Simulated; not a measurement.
`[CH3][SnH]([OH])[OH]` + `C=C(N)I` → `C=C(I)NC` + `[OH][SnH2][OH]`  (substitution at a C–Sn bond)

Isolated molecules relaxed with PBE0-D4/def2-TZVP; ΔE leaves out vibrations. CBS: MP2 limit from def2 TZ/QZ plus the TZ coupled-cluster correction, frozen cores. DFT in def2-TZVPP. Elements past krypton have def2 core potentials. For I, Sn outer-core shells are correlated without core-valence functions, which leaves a few kJ/mol of doubt a bond. Each species was taken in one conformer, which may not be the lowest.

`[CH3][SnH]([OH])[OH]`:

Z-matrix (Å, degrees):
```
C
Sn 1 2.120
H 1 1.090 2 110.0
H 1 1.090 2 108.6 3 -119.3
H 1 1.090 2 110.0 3 120.7
O 2 1.968 1 111.9 3 -168.9
O 2 1.967 1 103.5 3 76.5
H 2 1.704 1 120.0 3 -48.1
H 6 0.960 2 113.1 1 -57.3
H 7 0.960 2 113.6 1 -179.6
```

`C=C(N)I`:

Cartesian coordinates in Å:
```
C -0.505 -1.008 -0.473
C -0.072 0.224 -0.223
N 0.413 0.709 0.970
I -0.211 1.706 -1.701
H -0.964 -1.271 -1.413
H -0.414 -1.777 0.288
H 1.122 1.422 0.901
H 0.632 -0.004 1.650
```

`C=C(I)NC`:

Z-matrix (Å, degrees):
```
C
N 1 1.440
H 1 1.090 2 108.8
H 1 1.098 2 112.8 3 121.0
H 1 1.093 2 109.9 3 -118.2
C 2 1.367 1 119.1 3 -178.3
H 2 1.006 1 116.3 3 -32.5
I 6 2.099 2 112.6 1 174.4
C 6 1.333 2 127.5 1 -8.4
H 9 1.083 6 120.5 2 4.4
H 9 1.078 6 121.3 2 -174.8
```

`[OH][SnH2][OH]`:

Cartesian coordinates in Å:
```
O -1.548 -0.458 -0.479
Sn -0.016 0.519 0.259
O 1.579 -0.584 -0.041
H -1.475 -0.623 -1.422
H 0.310 1.935 -0.622
H -0.387 0.650 1.912
H 1.537 -1.439 0.393
```

```csv
species,PBE0-D4 energy (Eh)
`[CH3][SnH]([OH])[OH]`,-406.38261
`C=C(N)I`,-430.96704
`C=C(I)NC`,-470.24094
`[OH][SnH2][OH]`,-367.08817
```

(1) Work out ΔE.

Largest T1 diagnostic among the species: 0.014.

Answers

(1) ΔE = (-470.24094) + (-367.08817) − (-406.38261) − (-430.96704) = 0.02054 Eh = +12.9 kcal/mol. CCSD(T)/CBS gives +14.9 kcal/mol.

In def2-TZVPP, CCSD(T) changes the Hartree–Fock value by +1.4 kcal/mol (the triples alone add +0.0 kcal/mol) and MP2 changes it by +2.2 kcal/mol.

Wall-clock times of runs on species here (7 to 11 atoms): PBE0-D4/def2-TZVPP single point (4 runs), 1.1 to 2.9 s each; PBE0-D4/def2-TZVP relaxation (4 runs), 29 to 83 s each; PBE0-D4/def2-TZVP vibrational analysis (3 runs), 40 s to 1.9 min each; CCSD(T)/def2-TZVPP single point (4 runs), 28 s to 3.9 min each. They ran on 2 to 4 threads of Arm Neoverse V2 or Intel Xeon Platinum 8375C (where recorded). Some hosts were shared, and the program was a development build.
